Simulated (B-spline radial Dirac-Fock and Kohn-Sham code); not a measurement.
X-ray scattering factor of Es⁹²⁺

System: einsteinium as Es⁹²⁺, 1s2 2s2 2p3.

Input file task.json (cfg lists n, l and occupation; rrms is the nuclear radius in fm):

```json
{"items": [{
  "Z": 99,
  "q": 92,
  "cfg": [[1, 0, 2], [2, 0, 2], [2, 1, 3]],
  "A": 252,
  "rrms": 5.8505,
  "do": ["scatter"],
  "s": [0.0, 0.08, 0.1, 0.12, 0.15, 0.18, 0.22, 0.28, 0.34, 0.42, 0.53, 0.65, 0.81, 1.0, 1.24, 1.53, 1.9, 2.35, 2.91, 3.6, 4.46, 5.52, 6.83],
  "pz": [0, 0.1, 0.2, 0.3, 0.4, 0.5, 0.6, 0.8, 1.0, 1.2, 1.4, 1.6, 1.8, 2.0, 2.5, 3.0, 4.0, 5.0, 7.0, 10.0, 15.0, 20.0, 30.0, 40.0, 60.0, 100.0],
  "hv_scatter": [1000, 10000, 17479.3, 20000, 30000, 50000, 500000, 1000000]
}]}
```

Launch: `python xray_run.py task.json out`

Model: Dirac-Fock orbitals of the configuration average with a finite nucleus. Program: a radial atomic solver. f₀ is the Fourier transform of the spherical electron density, S the Waller-Hartree incoherent function, and s = sin θ/λ. The electron scattering factor follows from the Mott-Bethe formula f_e = 0.023934 Å⁻¹·(Z − f₀)/s².

```
s (Å⁻¹)     f₀      S  f_e (Å)
      0  7.000  0.000        –
   0.08  6.999  0.001  344.054
    0.1  6.999  0.001  220.195
   0.12  6.998  0.002  152.914
   0.15  6.998  0.003   97.866
   0.18  6.997  0.005   67.963
   0.22  6.995  0.007   45.497
   0.28  6.992  0.011   28.088
   0.34  6.988  0.017   19.050
   0.42  6.982  0.025   12.485
   0.53  6.971  0.040    7.841
   0.65  6.956  0.060    5.214
   0.81  6.932  0.094    3.359
      1  6.896  0.142    2.204
   1.24  6.842  0.216    1.435
   1.53  6.761  0.325    0.943
    1.9  6.637  0.491    0.612
   2.35  6.456  0.729    0.401
   2.91  6.193  1.068    0.262
    3.6  5.822  1.530    0.172
   4.46  5.317  2.130    0.113
   5.52  4.675  2.846    0.074
   6.83  3.924  3.614    0.049
```

f₀ starts at the number of electrons, 7. The sum of ⟨r²⟩ over the electrons is 0.01422 bohr². For an ion f_e diverges as s goes to zero, because of the net charge.

Values without a named source are computed, but for edge energies of neutral atoms, which are taken from tables.
